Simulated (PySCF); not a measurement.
**Ionisation energy of Po(2+) by level of theory**

Po(2+) [Xe] 4f14 5d10 6s2 6p2 [6p1/2^2, M_J = 0] → Po(3+) [Xe] 4f14 5d10 6s2 6p1 [6p1/2^1, M_J = 1/2], as a difference of total energies. Computed with PySCF 2.14 in x2c-SVPall-2c, with the two-component X2C-1e Hamiltonian. Correlated levels: [Kr] 4d10 4f14 frozen; the 22 highest virtual spinors dropped. "Screened" scales the spin-orbit matrix elements by Boettger's factors to mimic the two-electron term; Breit and QED terms are absent.

```tsv
method	ionisation energy (eV)
GHF (spin-free)	25.463
GMP2 (spin-free)	25.745
GHF (screened spin-orbit)	26.401
GMP2 (screened spin-orbit)	26.775
```

How much does correlation contribute at GMP2 (screened spin-orbit)?

26.775 − (26.401) = 0.374 eV, measured against GHF (screened spin-orbit).

The spin-free rows relax to the high-spin LS determinant and lack the spin-orbit shift.

Errors of the correlated levels include the incompleteness of this basis and the frozen core.

The labels give the starting determinants; with spin-orbit coupling the two ends relaxed to ⟨J²⟩ = 0.00, ⟨L²⟩ = 1.52, ⟨S²⟩ = 1.52 and ⟨J²⟩ = 0.76, ⟨L²⟩ = 2.21, ⟨S²⟩ = 0.95.

For comparison: 27.3 ± 0.7 eV (semi-empirical (NIST evaluation); NIST Atomic Spectra Database, ionization energies).
